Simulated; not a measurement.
Reactions of `Cl[SiH2][S][GeH2][Cl]`.

Gas-phase electronic energies from the program, PBE0-D4/def2-TZVP geometries. CBS: MP2 limit from def2 TZ/QZ plus the TZ coupled-cluster correction, frozen cores. This one scheme is used for every species, atoms too. Functionals use def2-TZVPP. No spin–orbit coupling; open shells (•) take unrestricted orbitals. Bonds to Ge are less sure, by a few kJ/mol each and by 10 to 20 or more in all where they break to atoms, as the def2 sets lack core-valence functions. Scalar relativity is left out up to krypton. One conformer a species, not always the lowest.

```tsv
reaction	CCSD/CBS(def2) (kJ/mol)	ωB97X-V (kJ/mol)
`Cl[SiH2][S][GeH2][Cl]` + H–F → `[F][GeH2][Cl]` + `S[SiH2]Cl`	-3	-13
`Cl[SiH2][S][GeH2][Cl]` + H• → `Cl[SiH][S][GeH2][Cl]`• + H₂	-59	-53
`Cl[SiH2][S][GeH2][Cl]` → H• + `Cl[SiH][S][GeH2][Cl]`•	402	398
`Cl[SiH2][S][GeH2][Cl]` + `[SiH3]S` → `[SiH3]S[SiH2]Cl` + `[SH][GeH2][Cl]`	-1	-1
`Cl[SiH2][S][GeH2][Cl]` → `[SH][GeH2][Cl]` + `[SiH]Cl`	261	272
`Cl[SiH2][S][GeH2][Cl]` + `N[Si](F)(F)Cl` → `F[Si](F)(Cl)[NH][GeH2][Cl]` + `S[SiH2]Cl`	32	32
`Cl[SiH2][S][GeH2][Cl]` + `N[Si](F)(F)Cl` → `F[Si](F)(Cl)N[SiH2]Cl` + `[SH][GeH2][Cl]`	0	1
`Cl[SiH2][S][GeH2][Cl]` + `N[SiH](Cl)Cl` → `[Cl][GeH2][NH][SiH](Cl)Cl` + `S[SiH2]Cl`	31	32
`Cl[SiH2][S][GeH2][Cl]` + `CC(N)=O` → `CC(=O)N[SiH2]Cl` + `[SH][GeH2][Cl]`	2	4
```

Question: Give the CCSD(T)/CBS values in the same order. (An estimate is asked.)

Answer: The calculation gave: 2, -59, 401, 0, 265, 33, 3, 33, 4 kJ/mol.

Largest T1 diagnostic: 0.014, for `CC(N)=O`.

Wall times of runs on species here (2 to 12 atoms): PBE0-D4/def2-TZVPP single point (17 runs), 0.05 to 24 s each on 2 to 4 threads, plus one NVIDIA H100 GPU for 5 of the runs; PBE0-D4/def2-TZVP vibrational analysis (10 runs), 0.15 s to 3.3 min each on 2 to 4 threads, plus one NVIDIA H100 GPU for one of the runs. They ran on AMD EPYC 7R13 or Arm Neoverse V1 (where recorded). Some hosts and some GPUs were shared, so the times are rough. The program was a development build.
